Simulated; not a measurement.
Single points on Cu(NH3)(vinyl) (C₂H₆CuN).

```yaml
crystal:
  periodic: [false, false, false]
  atoms:
    - {symbol: C, position_ang: [-0.084737, -0.310426, -1.481404]}
    - {symbol: C, position_ang: [0.200558, 0.732515, -2.278132]}
    - {symbol: Cu, position_ang: [-0.084999, -0.310481, 0.401426]}
    - {symbol: N, position_ang: [-0.086371, -0.314674, 2.374488]}
    - {symbol: H, position_ang: [-0.372190, -1.218421, 2.754600]}
    - {symbol: H, position_ang: [-0.725910, 0.383357, 2.757591]}
    - {symbol: H, position_ang: [0.838193, -0.111240, 2.757673]}
    - {symbol: H, position_ang: [-0.338044, -1.238533, -2.023473]}
    - {symbol: H, position_ang: [0.470949, 1.721917, -1.885608]}
    - {symbol: H, position_ang: [0.182541, 0.665985, -3.377150]}
basis:
  gaussian: {orbitals: def2-TZVP, initial_orbitals: start.molden}
hamiltonian: {xc: pbe}
correlation: {method: rpa, frozen_orbitals: {C: 1, Cu: 9, H: 0, "N": 1}}
scf: {omitted_lower_state_checks: [starts]}
```

The file start.molden holds the orbitals of an earlier run on this structure, at another level or in another basis.

```sh
$ dft run in.yaml --threads 2 --pin off --events-out ev --progress --plain --max-ram 4352MiB
```

Output, abridged:

```
Functional definition: PBE
1363 factors; integrals over basis functions are off by at most 1.3e-3 eV
mean field evaluation 1: about -48292.6971 eV, gradient 1.0e1 eV
mean field evaluation 2: about -48292.8556 eV, gradient 3.5e-1 eV
mean field evaluation 4: about -48292.8447 eV, gradient 7.6e-4 eV
mean field -48292.84474440 eV, -1774.7293102910 hartree, gradient 2.0e-6 eV, S^2 0.000000; 0 other end points of the search recorded, 0 dependent functions left out
12 core orbitals not correlated: weight in the atoms' cores, before any rotation towards them, 1.000 or more for the frozen orbitals, at most 0.000 for the correlated occupied ones
reference -48233.67226065 eV, -1772.5547616214 hartree; 15, 15 occupied and 147, 147 virtual orbitals, 1363 factors
Total energy: -48273.27669294 eV, -1774.0101976635 hartree
Checks for a lower state left out: starts
```

It took 6 s on 2 threads of Arm Neoverse V1 on a shared host.

The first input with `hamiltonian: {xc: pbe, dispersion: d4}`, `output: {forces: true, orbitals: {seedname: orbitals}}` and without the key `correlation` (abridged; 3.3 s):

```
Functional definition: PBE
mean field -48292.84485495 eV, -1774.7293143534 hartree, gradient 2.6e-5 eV, S^2 0.000000
Total energy: -48293.00307514 eV, -1774.7351288381 hartree
Atom 0 force    -0.037399    -0.141315     0.112107 eV/Å
Atom 1 force     0.072744     0.267418    -0.099236 eV/Å
Atom 2 force    -0.011056    -0.039921    -0.139042 eV/Å
Atom 3 force     0.003446     0.011015    -0.052618 eV/Å
Atom 4 force    -0.053666    -0.169617     0.008746 eV/Å
Atom 5 force    -0.117973     0.127906     0.010554 eV/Å
Atom 6 force     0.169937     0.036925     0.010363 eV/Å
Atom 7 force     0.003717     0.016596     0.105380 eV/Å
Atom 8 force    -0.023637    -0.085454    -0.036383 eV/Å
Atom 9 force    -0.006113    -0.023553     0.080129 eV/Å
Dipole moment:    -0.020297    -0.073792     1.389184 e Å
Checks for a lower state left out: starts
```

As the first input, with `hamiltonian: {xc: {name: BLYP}, dispersion: d4}`, `output: {orbitals: {seedname: orbitals}}` and without the key `correlation` (abridged; 2.7 s):

```
Functional definition: BLYP
mean field -48305.38257414 eV, -1775.1900670352 hartree, gradient 1.1e-5 eV, S^2 0.000000
Total energy: -48305.73469041 eV, -1775.2030070696 hartree
Checks for a lower state left out: starts
```

First input, but with `hamiltonian: {xc: r2scan, dispersion: d4}`, `output: {orbitals: {seedname: orbitals}}` and without the key `correlation` (abridged; 5.5 s):

```
Functional definition: r2SCAN
mean field -48301.62865681 eV, -1775.0521131179 hartree, gradient 1.4e-5 eV, S^2 0.000000
Total energy: -48301.66742758 eV, -1775.0535379176 hartree
Checks for a lower state left out: starts
```

The first input with `gaussian: {orbitals: def2-SVP, initial_orbitals: start.molden}`, `hamiltonian: {xc: pbe, dispersion: d4}`, `output: {orbitals: {seedname: orbitals}}` and without the key `correlation` (abridged; 1.7 s):

```
Functional definition: PBE
mean field -48281.71703433 eV, -1774.3203744883 hartree, gradient 2.4e-5 eV, S^2 0.000000
Total energy: -48281.87525599 eV, -1774.3261890272 hartree
Checks for a lower state left out: starts
```

The first input with `hamiltonian: {xc: {name: B2PLYP}}`, `correlation: {frozen_orbitals: {C: 1, Cu: 9, H: 0, "N": 1}}` (abridged; 6.5 s):

```
Functional definition: B2PLYP
mean field -48283.44336403 eV, -1774.3838159347 hartree, gradient 2.9e-6 eV, S^2 0.000000
12 core orbitals not correlated: weight in the atoms' cores, before any rotation towards them, 1.000 or more for the frozen orbitals, at most 0.000 for the correlated occupied ones
second order -34.09185864 eV of doubles, -0.00000000 eV of singles
Total energy: -48292.64835090 eV, -1774.7220929630 hartree
Checks for a lower state left out: starts
```

First input, but with `correlation: {method: ccsd_t, frozen_orbitals: {C: 1, Cu: 9, H: 0, "N": 1}}`, `output: {orbitals: {seedname: orbitals}}` and without the key `hamiltonian` (abridged; 69 s):

```
Functional definition: HF
mean field -48235.68546215 eV, -1772.6287454119 hartree, gradient 6.8e-6 eV, S^2 0.000000
12 core orbitals not correlated: weight in the atoms' cores, before any rotation towards them, 1.000 or more for the frozen orbitals, at most 0.000 for the correlated occupied ones
second order -27.57607930 eV of doubles, -0.00000000 eV of singles
cycle   1  -24.94073884 eV  change     2.6e0 eV  update   2.3e-1
cycle   2  -26.20666792 eV  change    -1.3e0 eV  update   1.7e-1
cycle   3  -26.54235092 eV  change   -3.4e-1 eV  update   4.7e-2
cycle   4  -26.56497028 eV  change   -2.3e-2 eV  update   2.3e-2
cycle   5  -26.53574196 eV  change    2.9e-2 eV  update   1.1e-2
cycle   6  -26.53502303 eV  change    7.2e-4 eV  update   4.6e-3
cycle   7  -26.53572647 eV  change   -7.0e-4 eV  update   2.6e-3
cycle   8  -26.53343677 eV  change    2.3e-3 eV  update   1.0e-3
cycle   9  -26.53331905 eV  change    1.2e-4 eV  update   5.5e-4
cycle  10  -26.53399193 eV  change   -6.7e-4 eV  update   1.9e-4
cycle  11  -26.53403511 eV  change   -4.3e-5 eV  update   8.9e-5
cycle  12  -26.53391902 eV  change    1.2e-4 eV  update   3.9e-5
cycle  13  -26.53393910 eV  change   -2.0e-5 eV  update   2.2e-5
perturbative correction -1.14938332 eV, -0.0422390579 hartree
Total energy: -48263.36878457 eV, -1773.6460887465 hartree
Checks for a lower state left out: starts
```

Geometry: PBE0-D4/def2-SVP.

Correlated methods freeze 12 core orbitals. Another isomer (singlet) lies 0.09 eV lower at PBE0-D4/def2-TZVP; other spin states weren't run for this one.
